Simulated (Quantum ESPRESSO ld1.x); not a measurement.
Results of a calculation; reference values are marked as such.
All-electron atom: Md XVIII in [Hg] 5f4 (the NIST ground configuration). Level of theory: Dirac Kohn-Sham, relativistic LDA (MacDonald-Vosko exchange, VWN5 correlation), spin-unpolarised, spherical densities, point nucleus; open shells fill j = l - 1/2 first (ld1.x of Quantum ESPRESSO 7.5).

Unscreened Slater integrals over Kohn-Sham orbitals (eV). Large and small components are both included. Empty in this configuration: 5f7/2.

| integral | value |
|---|---|
| F0(5f5/2,5f5/2) | 30.424 |
| F2(5f5/2,5f5/2) | 15.826 |
| F4(5f5/2,5f5/2) | 10.688 |
| F0(5f5/2,6s1/2) | 25.796 |
| G3(5f5/2,6s1/2) | 6.4677 |
| F0(5f5/2,5d5/2) | 32.314 |
| F2(5f5/2,5d5/2) | 16.709 |
| F4(5f5/2,5d5/2) | 11.288 |
| G1(5f5/2,5d5/2) | 20.739 |
| G3(5f5/2,5d5/2) | 13.167 |
| G5(5f5/2,5d5/2) | 9.5416 |
| F0(5f5/2,5d3/2) | 32.731 |
| F2(5f5/2,5d3/2) | 16.769 |
| G1(5f5/2,5d3/2) | 20.732 |
| G3(5f5/2,5d3/2) | 13.115 |
| F0(5f5/2,5f7/2) | 30.221 |
| F2(5f5/2,5f7/2) | 15.728 |
| F4(5f5/2,5f7/2) | 10.623 |
| G2(5f5/2,5f7/2) | 15.692 |
| G4(5f5/2,5f7/2) | 10.602 |
| G6(5f5/2,5f7/2) | 7.9349 |
| F0(6s1/2,6s1/2) | 23.363 |
| F0(6s1/2,5d5/2) | 26.768 |
| G2(6s1/2,5d5/2) | 4.9656 |
| F0(6s1/2,5d3/2) | 26.967 |
| G2(6s1/2,5d3/2) | 4.4606 |
| F0(6s1/2,5f7/2) | 25.692 |
| G3(6s1/2,5f7/2) | 6.6455 |
| F0(5d5/2,5d5/2) | 34.694 |
| F2(5d5/2,5d5/2) | 18.409 |
| F4(5d5/2,5d5/2) | 12.658 |
| F0(5d5/2,5d3/2) | 35.231 |
| F2(5d5/2,5d3/2) | 18.649 |
| G2(5d5/2,5d3/2) | 18.563 |
| G4(5d5/2,5d3/2) | 12.768 |
| F0(5d5/2,5f7/2) | 32.064 |
| F2(5d5/2,5f7/2) | 16.536 |
| F4(5d5/2,5f7/2) | 11.155 |
| G1(5d5/2,5f7/2) | 20.507 |
| G3(5d5/2,5f7/2) | 13.006 |
| G5(5d5/2,5f7/2) | 9.4234 |
| F0(5d3/2,5d3/2) | 35.804 |
| F2(5d3/2,5d3/2) | 18.959 |
| F0(5d3/2,5f7/2) | 32.467 |
| F2(5d3/2,5f7/2) | 16.573 |
| G3(5d3/2,5f7/2) | 12.881 |
| G5(5d3/2,5f7/2) | 9.3261 |
| F0(5f7/2,5f7/2) | 30.025 |
| F2(5f7/2,5f7/2) | 15.639 |
| F4(5f7/2,5f7/2) | 10.566 |
| F6(5f7/2,5f7/2) | 7.9084 |

The calculation behind this needed 0.97 s (wall time) on one thread of Intel Xeon at 2.6 GHz. The host was shared with other jobs.
